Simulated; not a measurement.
Relaxation of F$_{5}$H$_{3}$O$_{2}$W (11 atoms, charge 0, multiplicity 1), to a largest force component of 0.03 eV/Å in at most 50 steps.

Computed with an electronic-structure code, RKS PBE/def2-SVP.

```xyz
11
Properties=species:S:1:pos:R:3
W -0.167 0.005 0.123
O -0.027 0.104 2.035
H -0.427 -0.525 2.665
F 1.579 -0.031 -0.549
F -0.207 1.853 -0.143
O -2.054 -0.080 0.362
H -2.661 -0.266 -0.379
F 0.019 -1.864 0.350
F -0.672 -0.373 -1.661
F 2.002 1.721 1.427
H 1.676 1.484 2.267
```

Task: Where does it end, and by what steps?

Result: The run ended unconverged. After 49 steps the energy has fallen by 0.770 eV; F10 moved furthest, 2.93 Å.

```
step  energy less start (eV)  largest force component (eV/Å)  accepted
   0                  0.0000                           0.622       yes
   2                 -0.0412                           0.616       yes
   4                 -0.0904                           0.815       yes
   6                 -0.1200                           0.361       yes
   8                 -0.1436                           0.338       yes
  10                 -0.1517                           0.068       yes
  12                 -0.1553                           0.185       yes
  14                 -0.1574                           0.133       yes
  16                 -0.1587                           0.132       yes
  18                 -0.1596                           0.159       yes
  20                 -0.1608                           0.202       yes
  22                 -0.1621                           0.240       yes
  24                 -0.1642                           0.301       yes
  26                 -0.1672                           0.443       yes
  28                 -0.1697                           0.393       yes
  30                 -0.1798                           0.476       yes
  32                 -0.1932                           0.048       yes
  34                 -0.1985                           0.277       yes
  36                 -0.2050                           0.208       yes
  38                 -0.2115                           0.365       yes
  40                 -0.2332                           0.797       yes
  42                 -0.3595                           0.836       yes
  44                 -0.5342                           0.742       yes
  46                 -0.6742                           1.269       yes
  48                 -0.7631                           0.628       yes
  49                 -0.7700                           0.598       yes
```

```xyz
11
Properties=species:S:1:pos:R:3
W -0.138 -0.320 -0.228
O 0.721 0.195 1.493
H 1.610 -0.141 1.657
F 1.512 -1.230 -0.377
F 0.683 1.090 -1.160
O -1.462 0.739 0.455
H -1.422 1.328 1.311
F -0.852 -1.919 0.442
F -0.883 -0.806 -1.875
F -0.727 1.864 2.496
H 0.020 1.228 2.283
```

Time of the run: 100 s on 4 threads of Arm Neoverse V2, on a shared host, peak memory 0.22 GiB.
